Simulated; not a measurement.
All-electron atom: At V in [Hg] 6p1. All-electron calculation, scalar-relativistic Kohn-Sham, HCTH/407, spin-polarised, spherical densities, finite nucleus; open shells are filled with parallel spins first (spin-orbit coupling, left out, can overturn this in heavy ions); Fermi nuclear charge, rms radius 5.5391 fm. Program: a radial shooting solver on a logarithmic mesh with Libxc functionals.

Local quantities along the radius. ELF = 1/(1 + alpha^2) is the electron localisation function; alpha = (tau - tau_W)/tau_unif compares the Pauli kinetic energy density with that of the uniform gas (summed over spins); r v_xc is r times the local exchange-correlation potential of spin up (hartree bohr). tau is taken from the large components.

r (bohr)     ELF    alpha    r v_xc
0.0005893  1.000  0.01946  -0.08472
0.0007923  1.000  0.02069  -0.09106
0.001065   0.999  0.02256   -0.1100
0.001444   0.999  0.02550   -0.1402
0.001941   0.999  0.02997   -0.1785
0.002609   0.999  0.03712   -0.2249
0.003508   0.998  0.04917   -0.2788
0.004755   0.995  0.07172   -0.3403
0.006393   0.987   0.1154   -0.4027
0.008595   0.957   0.2107   -0.4607
0.01156    0.842   0.4336   -0.5030
0.01566    0.540   0.9229   -0.5212
0.02105    0.338    1.400   -0.5656
0.02831    0.445    1.118   -0.6879
0.03806    0.688   0.6729   -0.8214
0.05158    0.719   0.6250   -0.9346
0.06935    0.459    1.087   -0.9615
0.09324    0.385    1.264    -1.058
0.1254     0.667   0.7060    -1.235
0.1699     0.611   0.7980    -1.301
0.2284     0.293    1.555    -1.241
0.3071     0.620   0.7824    -1.476
0.4129     0.683   0.6806    -1.570
0.5551     0.351    1.359    -1.329
0.7523     0.502   0.9961    -1.338
1.011      0.662   0.7146    -1.353
1.36       0.463    1.076    -1.153
1.828      0.388    1.256   -0.9884
2.478      0.449    1.107   -0.7462
3.331      0.210    1.940   -0.3417
4.479      0.012    9.234   -0.4920
6.022      0.000    112.4   -0.2197

On this mesh the ELF has minima near r = 0.021, 0.080, 0.23, 0.65, 1.8 bohr, which separate the shells, and maxima near 0.044 (0.74), 0.15 (0.71), 0.36 (0.72), 1.0 (0.66), 2.5 (0.45).

Self-consistent cycle (total energy in hartree, residual of the potential): 1: -22833.05897, 3e+01; 2: -22861.69586, 1e+01; 3: -22869.15048, 1e+00; 4: -22868.94637, 1e+00; 5: -22869.01166, 3e-02; 6: -22869.01761, 1e-02; 7: -22869.01767, 6e-03; 8: -22869.01771, 2e-03; 9: -22869.01772, 9e-05; 10: -22869.01772, 6e-05; 11: -22869.01772, 1e-06; 12: -22869.01772, 5e-06; 13: -22869.01772, 2e-07; 14: -22869.01772, 1e-07; 15: -22869.01772, 9e-08; 16: -22869.01772, 2e-08; 17: -22869.01772, 1e-08.

The calculation behind this took 0.36 s (wall time) on one thread of Intel Xeon Platinum 8375C. The host was shared with other jobs, which can slow a run.
